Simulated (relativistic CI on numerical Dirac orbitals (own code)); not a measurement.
# Inner-shell lines of Tc XX

These numbers are calculated, not measured: Dirac-Coulomb-Breit CI, KLI orbitals optimised for each configuration, a model potential for QED, unscaled Slater integrals (own radial code, finite nucleus).

CI space (outside the closed core 2s2 2p6 3s2 3p6): 1s²3d⁶, 1s3d⁶4p. Levels of other configurations are missing.

The table holds the strongest lines. The upper levels have an inner-shell vacancy. Auger decay, open to those above the ionisation limit, is not computed, and radiative decays to configurations outside the model are missing too. Absolute energies can be off by a few tenths of a per cent, so close lines can change order. LS names give the leading component, which can be well under half, for lower levels too. Brackets number the levels in order of energy.

| E (eV) | Upper | Lower | A (s⁻¹) | gA (s⁻¹) |
| --- | --- | --- | --- | --- |
| 21224.3 | 1s3d⁶4p ³I°7 [70] | 1s²3d⁶ ³H6 [7] | 4.04e+13 | 6.07e+14 |
| 21224.4 | 1s3d⁶4p ⁵D°4 [38] | 1s²3d⁶ ⁵D4 [1] | 5.38e+13 | 4.84e+14 |
| 21224.7 | 1s3d⁶4p ⁵G°6 [113] | 1s²3d⁶ ³G5 [13] | 3.50e+13 | 4.55e+14 |
| 21225.1 | 1s3d⁶4p ³I°7 [147] | 1s²3d⁶ ¹I6 [19] | 3.25e+13 | 4.88e+14 |
| 21226.6 | 1s3d⁶4p ³H°5 [325] | 1s²3d⁶ ¹G4 [32] | 3.59e+13 | 3.95e+14 |
| 21231.7 | 1s3d⁶4p ⁵F°5 [56] | 1s²3d⁶ ⁵D4 [1] | 1.11e+14 | 1.22e+15 |
| 21232.0 | 1s3d⁶4p ³H°5 [155] | 1s²3d⁶ ³H5 [8] | 5.24e+13 | 5.77e+14 |
| 21232.2 | 1s3d⁶4p ³I°7 [152] | 1s²3d⁶ ³H6 [7] | 9.59e+13 | 1.44e+15 |
| 21232.3 | 1s3d⁶4p ³I°5 [139] | 1s²3d⁶ ³H4 [6] | 6.38e+13 | 7.02e+14 |
| 21232.5 | 1s3d⁶4p ³G°5 [336] | 1s²3d⁶ ³F4 [28] | 7.33e+13 | 8.07e+14 |
| 21232.5 | 1s3d⁶4p ³H°6 [218] | 1s²3d⁶ ³G5 [13] | 3.86e+13 | 5.02e+14 |
| 21232.8 | 1s3d⁶4p ⁵F°4 [79] | 1s²3d⁶ ⁵D3 [2] | 4.53e+13 | 4.08e+14 |
| 21232.8 | 1s3d⁶4p ³H°6 [162] | 1s²3d⁶ ³H5 [8] | 9.11e+13 | 1.18e+15 |
| 21232.8 | 1s3d⁶4p ³D°3 [167] | 1s²3d⁶ ³P2 [9] | 6.95e+13 | 4.87e+14 |
| 21232.8 | 1s3d⁶4p ³G°5 [148] | 1s²3d⁶ ³H4 [6] | 4.92e+13 | 5.41e+14 |
| 21232.9 | 1s3d⁶4p ³H°4 [248] | 1s²3d⁶ ³G3 [17] | 4.69e+13 | 4.22e+14 |
| 21232.9 | 1s3d⁶4p ¹K°7 [255] | 1s²3d⁶ ¹I6 [19] | 9.07e+13 | 1.36e+15 |
| 21233.1 | 1s3d⁶4p ³H°6 [225] | 1s²3d⁶ ³G5 [13] | 7.49e+13 | 9.74e+14 |
| 21233.1 | 1s3d⁶4p ³I°5 [203] | 1s²3d⁶ ³H4 [12] | 8.74e+13 | 9.61e+14 |
| 21233.3 | 1s3d⁶4p ¹G°4 [312] | 1s²3d⁶ ¹F3 [25] | 8.90e+13 | 8.01e+14 |
| 21233.4 | 1s3d⁶4p ³D°3 [260] | 1s²3d⁶ ³D2 [18] | 6.27e+13 | 4.39e+14 |
| 21233.5 | 1s3d⁶4p ³H°5 [242] | 1s²3d⁶ ³G4 [15] | 5.39e+13 | 5.93e+14 |
| 21233.6 | 1s3d⁶4p ¹G°4 [293] | 1s²3d⁶ ¹G4 [22] | 7.12e+13 | 6.41e+14 |
| 21233.8 | 1s3d⁶4p ¹H°5 [295] | 1s²3d⁶ ¹G4 [22] | 1.15e+14 | 1.27e+15 |
| 21233.9 | 1s3d⁶4p ¹H°5 [267] | 1s²3d⁶ ¹I6 [19] | 6.59e+13 | 7.25e+14 |
| 21234.0 | 1s3d⁶4p ¹H°5 [373] | 1s²3d⁶ ¹G4 [32] | 1.07e+14 | 1.18e+15 |
| 21234.0 | 1s3d⁶4p ³D°2 [340] | 1s²3d⁶ ³P1 [26] | 8.25e+13 | 4.12e+14 |
| 21234.1 | 1s3d⁶4p ³H°6 [178] | 1s²3d⁶ ³H6 [7] | 3.57e+13 | 4.64e+14 |
| 21234.3 | 1s3d⁶4p ¹I°6 [273] | 1s²3d⁶ ¹I6 [19] | 1.23e+14 | 1.60e+15 |
| 21234.4 | 1s3d⁶4p ³D°3 [281] | 1s²3d⁶ ³D3 [20] | 8.02e+13 | 5.61e+14 |
| 21234.5 | 1s3d⁶4p ³G°3 [354] | 1s²3d⁶ ³F2 [29] | 7.63e+13 | 5.34e+14 |
| 21235.2 | 1s3d⁶4p ¹G°4 [377] | 1s²3d⁶ ¹G4 [32] | 1.04e+14 | 9.36e+14 |
| 21235.3 | 1s3d⁶4p ¹F°3 [390] | 1s²3d⁶ ¹D2 [33] | 1.13e+14 | 7.89e+14 |
| 21235.8 | 1s3d⁶4p ³G°4 [359] | 1s²3d⁶ ³F4 [28] | 6.30e+13 | 5.67e+14 |
| 21235.8 | 1s3d⁶4p ³P°2 [376] | 1s²3d⁶ ³P2 [31] | 1.04e+14 | 5.20e+14 |

Time and hardware: the calculation behind this took 0.95 s (wall time) on one thread (processor not recorded).
